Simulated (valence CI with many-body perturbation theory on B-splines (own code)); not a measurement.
Results of a calculation; reference values are marked as such.
Ladder of approximations for Sg57+

Method: valence CI with perturbative core correlation (CI+MBPT): three valence electrons over a frozen Dirac-Fock core [Kr] 4d10, a basis of 8 s, 8 p, 9 d, 9 f, 6 g, 3 h, 2 i functions for each j, with the one-electron correlation potential Σ1 (screened to all orders), the two-electron term Σ2, the three-electron term Σ3, Breit, model QED; selected single and double excitations, second order for the rest (own B-spline code, finite nucleus).

No measured spectrum was set against this ion. As an estimate, large intervals hold to a few tenths of a per cent, small ones and those within an open d or f shell to about a per cent. Core correlation moves these levels by up to 10000 cm⁻¹, and in measured spectra 5 to 20 % of such shifts remained as error; rates that hang on mixing are uncertain with them. Only levels of the ground parity were solved; by the run's estimate the other parity begins above the list, which can be wrong where configurations are misplaced. The start configuration was taken from a lighter ion of the sequence.

Each rung adds one term. CI alone is the Dirac-Coulomb CI over the frozen core; QED comes last and gives the full result, which names the levels. Energies are above (4f5/2^3) J=9/2 on the same rung, in cm⁻¹.

Levels are named by their leading jj configuration (3d3/2^4 stands for four electrons in 3d with j = 3/2), which in mixed levels can hold well under half, so a name can repeat and another be missing. Letters in brackets count levels of one name in rising energy.

```
                     Level  CI alone
           (4f5/2^3) J=3/2     74835
           (4f5/2^3) J=5/2    124304
(4f5/2^2 4f7/2) J=11/2 [a]    251388
 (4f5/2^2 4f7/2) J=9/2 [a]    289764
    (4f5/2^2 4f7/2) J=13/2    322616
 (4f5/2^2 4f7/2) J=5/2 [a]    318177
 (4f5/2^2 4f7/2) J=3/2 [a]    319360
 (4f5/2^2 4f7/2) J=7/2 [a]    322992
    (4f5/2^2 4f7/2) J=15/2    361004
 (4f5/2^2 4f7/2) J=7/2 [b]    358140
 (4f5/2^2 4f7/2) J=5/2 [b]    378653
     (4f5/2^2 4f7/2) J=1/2    379428
 (4f5/2^2 4f7/2) J=3/2 [b]    380172
(4f5/2^2 4f7/2) J=11/2 [b]    387512
 (4f5/2^2 4f7/2) J=9/2 [b]    417803
 (4f5/2^2 4f7/2) J=7/2 [c]    531144
```

(1) What do these energies become with core correlation, Breit and QED?

(2) How does the ionisation energy move along the ladder, and which term matters most?

Answers

(1) (4f5/2^3) J=3/2 74650 (-186); (4f5/2^3) J=5/2 123633 (-671); (4f5/2^2 4f7/2) J=11/2 [a] 248361 (-3027); (4f5/2^2 4f7/2) J=9/2 [a] 286100 (-3665); (4f5/2^2 4f7/2) J=13/2 314119 (-8498); (4f5/2^2 4f7/2) J=5/2 [a] 315556 (-2621); (4f5/2^2 4f7/2) J=3/2 [a] 318424 (-936); (4f5/2^2 4f7/2) J=7/2 [a] 318990 (-4003); (4f5/2^2 4f7/2) J=15/2 348150 (-12854); (4f5/2^2 4f7/2) J=7/2 [b] 354316 (-3824); (4f5/2^2 4f7/2) J=5/2 [b] 374609 (-4044); (4f5/2^2 4f7/2) J=1/2 374881 (-4547); (4f5/2^2 4f7/2) J=3/2 [b] 375813 (-4359); (4f5/2^2 4f7/2) J=11/2 [b] 377885 (-9627); (4f5/2^2 4f7/2) J=9/2 [b] 407544 (-10259); (4f5/2^2 4f7/2) J=7/2 [c] 521908 (-9236).

(2) CI alone 3446.2, + Σ1 3450.3, + Σ2 3458.2, + Σ3 3458.2, + Breit 3456.5, + QED 3456.8 eV. The largest step is Σ2, 7.8 eV.

Run time: the calculation behind this needed 1.7 min of wall time on one thread of Arm Neoverse V1. The host was shared with other jobs, which can slow a run.
